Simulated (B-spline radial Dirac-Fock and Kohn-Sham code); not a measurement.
Level of theory: Dirac-Fock orbitals of the configuration average with a finite nucleus; a radial finite-basis atomic code.

**Question.** This computed X-ray form factor belongs to an atom or ion in its tabulated ground configuration. Which?

```tsv
sin θ/λ (Å⁻¹)	f₀
0.05	7.997
0.1	7.986
0.25	7.913
0.45	7.724
0.9	6.972
1.6	5.322
1.8	4.838
2	4.375
5	1.374
```

**Answer.** Kr²⁸⁺, with 8 electrons in [He] 2s2 2p4. f₀ tends to the number of electrons as s goes to zero, which the first rows give only roughly, and the rate of fall reflects the nuclear charge, 36.

**Question.** This computed X-ray form factor belongs to an atom or ion in its tabulated ground configuration. Which?

| sin θ/λ (Å⁻¹) | f₀ |
| --- | --- |
| 0.15 | 50.441 |
| 0.2 | 48.084 |
| 0.25 | 45.476 |
| 0.3 | 42.798 |
| 0.4 | 37.711 |
| 1.2 | 17.284 |
| 1.4 | 15.391 |
| 1.6 | 13.768 |
| 2 | 10.788 |

**Answer.** Pm⁷⁺, with 54 electrons in [Kr] 4d10 4f3 5s2 5p3. f₀ tends to the number of electrons as s goes to zero, which the first rows give only roughly, and the rate of fall reflects the nuclear charge, 61.

**Question.** This computed X-ray form factor belongs to an atom or ion in its tabulated ground configuration. Which?

| sin θ/λ (Å⁻¹) | f₀ |
| --- | --- |
| 0.07 | 27.986 |
| 0.09 | 27.976 |
| 0.33 | 27.683 |
| 0.52 | 27.221 |
| 1.61 | 21.616 |
| 3.15 | 12.023 |
| 4.94 | 6.558 |
| 6.19 | 5.225 |
| 7.74 | 4.268 |

**Answer.** Am⁶⁷⁺, with 28 electrons in [Ar] 3d10. f₀ tends to the number of electrons as s goes to zero, which the first rows give only roughly, and the rate of fall reflects the nuclear charge, 95.
